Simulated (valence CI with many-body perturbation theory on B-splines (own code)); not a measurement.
**Lv75+: what the settings do**

Computed by relativistic CI+MBPT: five valence electrons over a frozen Dirac-Fock core [Kr], radial functions for each j: 6 s, 6 p, 5 d, 5 f, 1 g, with the one-electron correlation potential Σ1, the two-electron term Σ2, the three-electron term Σ3, Breit, model QED; selected CI, second order for the rest, scaled by the run's own slope (own B-spline code, finite nucleus).

No measured spectrum was set against this ion. As an estimate, large intervals hold to a few tenths of a per cent, small ones and those within an open d or f shell to about a per cent. The list stops below the first excitations out of the core. Only levels of the ground parity were solved; by the run's estimate the other parity begins above the list, which can be wrong where configurations are misplaced. The start configuration was taken from a lighter ion of the sequence.

The reference run has the lowest level (4d3/2^4 4d5/2) J=5/2 and an ionisation energy of 5890.28 eV. Its largest variational space holds 9992 state functions.

Levels are named by their leading jj configuration (3d3/2^4 stands for four electrons in 3d with j = 3/2), which in mixed levels can hold well under half, so a name can repeat and another be missing. Letters in brackets count levels of one name in rising energy.

Changed runs:
A. logarithmic knot step 0.27 → 0.4
B. highest l in the core sums 6 → 5
C. size limit of the variational space 10000 → 1500; highest l with Σ1, explicit Σ2 and valence Breit (higher l get mean screening factors) 3 → 2
D. closed core [Kr] → [Kr] 4d1 (bad on purpose)

Excitation energies of the reference run in cm⁻¹, and shifts in cm⁻¹:

```tsv
Level	Reference	A	B	C
(4d3/2^3 4d5/2^2) J=5/2 [a]	1427230	-4.5	+19	-124
(4d3/2^3 4d5/2^2) J=7/2 [a]	1491430	-3.5	+23	+162
(4d3/2^3 4d5/2^2) J=11/2	1502700	-2.3	+39	-22
(4d3/2^3 4d5/2^2) J=3/2 [a]	1504140	-3.1	+22	+343
(4d3/2^3 4d5/2^2) J=9/2	1535960	-3.1	+25	+325
(4d3/2^3 4d5/2^2) J=5/2 [b]	1561140	-2.9	+22	+443
(4d3/2^3 4d5/2^2) J=7/2 [b]	1583100	-2.4	+23	+550
(4d3/2^3 4d5/2^2) J=1/2	1594770	-2.9	+14	+201
(4d3/2^3 4d5/2^2) J=3/2 [b]	1701620	+0.2	+28	+1737
Ionisation energy (eV)	5890.28	-0.0077	+0.06	-0.14
```

Run D: It gave no result: the perturbation theory needs a core of closed shells. The program said: "the core must hold closed shells only".

Timing: 4 of the runs behind this needed 28 to 44 s of wall time each, on one thread of Arm Neoverse V2. The hosts were shared, so the times are rough.
